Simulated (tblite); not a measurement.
Compound: C4H11F3OSi2.
SMILES with atom numbers: `[CH3:1][O:2][Si@@H:3]([C@@H:4]([CH3:5])[SiH3:6])[C:7]([F:8])([F:9])[F:10]` (hydrogens: H11, H12, H13 on C1; H14 on Si3; H15 on C4; H16, H17, H18 on C5; H19, H20, H21 on Si6)

Computed geometry: GFN2-xTB, gas phase.

**Question.** List the bond lengths, angles and torsions at this level.

**Answer.** 
| bond | length (Å) |
| --- | --- |
| C1–O2 | 1.407 |
| O2–Si3 | 1.612 |
| Si3–C4 | 1.886 |
| C4–C5 | 1.531 |
| C4–Si6 | 1.922 |
| Si3–C7 | 1.955 |
| C7–F8, C7–F9, C7–F10 | 1.351 |
| C1–H11, C1–H12, C1–H13 | 1.090 |
| Si3–H14 | 1.468 |
| C4–H15 | 1.094 |
| C5–H16, C5–H17, C5–H18 | 1.088 |
| Si6–H19, Si6–H20, Si6–H21 | 1.464 |

Bonds in one row agree within 0.01 Å and their mean is given. A selection of angles:
| angle | degrees |
| --- | --- |
| O2–C1–H11 | 107.5 |
| O2–C1–H12 | 111.0 |
| O2–C1–H13 | 110.2 |
| H11–C1–H12 | 109.4 |
| C1–O2–Si3 | 131.9 |
| O2–Si3–C4 | 106.4 |
| O2–Si3–C7 | 107.1 |
| O2–Si3–H14 | 113.9 |
| C4–Si3–C7 | 109.9 |
| C4–Si3–H14 | 117.2 |
| C7–Si3–H14 | 102.0 |
| Si3–C4–C5 | 110.5 |
| Si3–C4–Si6 | 114.0 |
| Si3–C4–H15 | 107.0 |
| C5–C4–Si6 | 110.6 |
| C5–C4–H15 | 107.5 |
| Si6–C4–H15 | 107.0 |
| C4–C5–H16 | 110.5 |
| H16–C5–H17 | 108.0 |
| C4–Si6–H19 | 109.6 |
| C4–Si6–H21 | 106.7 |
| H19–Si6–H20 | 111.5 |
| H19–Si6–H21 | 108.8 |
| Si3–C7–F8 | 112.8 |
| Si3–C7–F9 | 115.0 |
| Si3–C7–F10 | 111.4 |
| F8–C7–F9 | 105.9 |

Torsions: C1–O2–Si3–C4 -166° (antiperiplanar); O2–Si3–C4–C5 -79° (synclinal); O2–Si3–C7–F8 -42° (synclinal).

Si6 (SiH3 silicon) is tetrahedral (angles from 106.7° to 111.5°). Of the pairs four or more bonds apart, C7···H12 is among the closest relative to their van der Waals radii: 2.99 Å, 103 % of the sum of Bondi's values. The C–Si distances run from 1.886 Å (Si3–C4, drawn single) to 1.955 Å (Si3–C7, drawn single), a spread of 0.069 Å. Si3 (oxygen-bound silicon) is distorted tetrahedral (angles from 102.0° to 117.2°).

Point group: C1 (no symmetry element, even within 0.4 Å). Its lowest GFN2-xTB frequency is 13 cm⁻¹, too small to tell a flat minimum from a shallow saddle. The numbers are those of one conformer.

Wall time of the runs with 21 atoms in the input: GFN2-xTB harmonic vibrations run, 3.5 s; GFN2-xTB geometry optimisation, 8 s. They ran on one thread of AMD EPYC 7571. The times give a sense of scale, and aren't a controlled comparison. The hosts were shared with other jobs, which can slow a run.
